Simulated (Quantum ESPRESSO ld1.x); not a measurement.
Q: Valence configurations of Cm I (all share [Rn]). Calculated with ld1.x of Quantum ESPRESSO 7.5: scalar-relativistic Kohn-Sham, LDA (Slater exchange, Perdew-Wang correlation), spin-polarised, spherical densities, point nucleus; open shells are filled with parallel spins first. Order these by energy: 5f6 6d2 7s2; 5f7 6d1 7s1 7p1; 5f8 7s1.5 7p0.5; 5f8 6d1 7s1; 5f6 6d1 7s2 7p1; 5f8 7s2; 5f7 7s2 7p1; 5f5 6d1 7s2 7p2; 5f7 6d1 7s2.

A: From the lowest, in eV above it: 5f8 7s2 0.000; 5f7 6d1 7s2 0.866; 5f8 7s1.5 7p0.5 1.373; 5f8 6d1 7s1 2.081; 5f7 7s2 7p1 2.605; 5f7 6d1 7s1 7p1 3.508; 5f6 6d2 7s2 7.897; 5f6 6d1 7s2 7p1 10.545; 5f5 6d1 7s2 7p2 26.003. NIST lists [Rn] 5f7 6d1 7s2 as the ground configuration; this level of theory puts 5f8 7s2 lower, by 0.866 eV. The energies are those of spherical high-spin densities, not of single terms. No valid solution was reached for [Rn] 5f9 7s1.

Time and hardware: 10 timed runs behind this (1 unconverged or failed) lasted 1.6 to 6.9 s of wall time each (median 2.2 s), on one thread (processor not recorded).
